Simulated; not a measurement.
Reaction (ligand exchange at the Si–N bond): `N[SiH2]F` + `C[SiH2]N` → `C[SiH2]N[SiH2]F` + NH₃

Computed with an electronic-structure code on PBE0-D4/def2-TZVP structures; ΔE is electronic, products minus reactants. CCSD(T)/CBS is the MP2 limit (def2-TZVPP, def2-QZVPP) plus CCSD(T) − MP2 in def2-TZVPP, frozen cores. This one scheme is used for every species. Functionals use def2-TZVPP. One conformer a species, not always the lowest.

```json
{"species": "`N[SiH2]F`", "PBE-D4 energy (Eh)": "-446.35210"}
{"species": "`C[SiH2]N`", "PBE-D4 energy (Eh)": "-386.36540"}
{"species": "`C[SiH2]N[SiH2]F`", "PBE-D4 energy (Eh)": "-776.21122"}
{"species": "NH₃", "PBE-D4 energy (Eh)": "-56.51101"}
```

(1) Work out ΔE.

Largest T1 diagnostic among the species: 0.011.

Results:

(1) ΔE = (-776.21122) + (-56.51101) − (-446.35210) − (-386.36540) = -0.00473 Eh = -12.4 kJ/mol. CCSD(T)/CBS gives -14.2 kJ/mol.

In def2-TZVPP, CCSD(T) changes the Hartree–Fock value by −7.8 kJ/mol (the triples alone add −1.4 kJ/mol) and MP2 changes it by −7.4 kJ/mol. The D4 term adds −6.7 kJ/mol with B3LYP and −4.0 kJ/mol with PBE0; it sums over pairs of atoms, weighted by their polarisabilities, and B3LYP, whose exchange is more repulsive, gets the larger term.

B3LYP here is the variant with VWN-RPA as its local correlation; programs differ in this.

Wall-clock times of runs on species here (4 to 13 atoms): PBE0-D4/def2-TZVPP single point (4 runs), 0.46 to 3.9 s each on 2 to 4 threads; PBE0-D4/def2-TZVP vibrational analysis (3 runs), 7.5 to 96 s each on 2 threads. They ran on AMD EPYC 7R13 or Arm Neoverse V1 (where recorded). Some hosts were shared with other jobs. The program was a development build.
